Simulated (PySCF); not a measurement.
An unknown shows these calculated signals:

$^{1}$H NMR (400 MHz, computed): δ 7.69 (m, 2H), 7.63 (m, 1H), 7.61 (m, 2H), 5.94 (m, 1H), 3.12 (m, 2H).

$^{13}$C{$^{1}$H} NMR (computed): δ 139.3 (C), 135.8 (CH), 134.5 (CH), 133.1 (CH), 124.6 (CH), 47.0 (CH2).

Method: coordinates at the GFN2-xTB level, GIAO PBE0/pcSseg-1 shieldings, in PySCF (fast rotation and ring inversion assumed for equivalent nuclei, gas phase, relativity neglected, a single conformation).

Scale: $^{1}$H (σ = 31.72 ppm) and $^{13}$C (σ = 186.93 ppm) vs TMS (reference shieldings calculated alike).

**Question.** Which of these does the molecule contain: a CH3CH2 unit, an OH group, a (CH3)2CH unit, a benzene ring?

**Answer.** 
- A CH3CH2 unit: no.
- An OH group: no.
- A (CH3)2CH unit: no.
- A benzene ring: yes.

The data belong to `FC(F)Cc1ccccc1`, C₈H₈F₂; they needn't prove each group on their own.

Carbon signals by region: 5 in the sp2 and nitrile region (100–160 ppm), 1 below 50 ppm.

Splittings by $^{19}$F in the carbon and heteronuclear signals aren't shown, as no couplings were computed. Shifts are as computed. Against solution values, carbons near 30 ppm lie about +3 ppm off and those near 130 ppm about +5 ppm. Of 1211 compounds with measured shifts, 218 miss one by over three times the rms of a fit or turn the order of signals round; such compounds aren't used in these exercises. No couplings were computed; multiplicities are counted from neighbouring protons, with m where these are inequivalent, close in shift, in a saturated or five-membered ring or joined by F or P, and br s for small geminal =CH2 splittings.

The PBE0/pcSseg-1 NMR shielding run behind this (18 atoms in its input) took 62 s of wall time on one thread (processor not recorded).
